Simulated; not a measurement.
The numbers below are computed, except where a source is named.
Species: La4+. Configuration: [Kr] 4d10 5s2 5p5 (the NIST ground configuration). Code: a radial shooting solver on a logarithmic mesh with Libxc functionals. Model: Dirac Kohn-Sham, BLYP, spin-unpolarised, spherical densities, finite nucleus; open shells fill j = l - 1/2 first; Fermi nuclear charge, rms radius 4.855 fm.

Spin-orbit splittings of the eigenvalues, e(l+1/2) - e(l-1/2), with zeta = 2 splitting/(2l+1) and mean radii in bohr:

shell  occ.  splitting (eV)  zeta (eV)  <r> j=l-1/2  <r> j=l+1/2
2p        6           413.3      275.5      0.08990      0.09600
3p        6           80.54      53.69       0.2747       0.2867
3d       10           17.24      6.894       0.2577       0.2615
4p        6           17.20      11.46       0.6741       0.7010
4d       10           2.991      1.197       0.7604       0.7699
5p        5           2.854      1.903        1.667        1.731

Run time: the calculation behind this needed 0.16 s on one thread (processor not recorded).
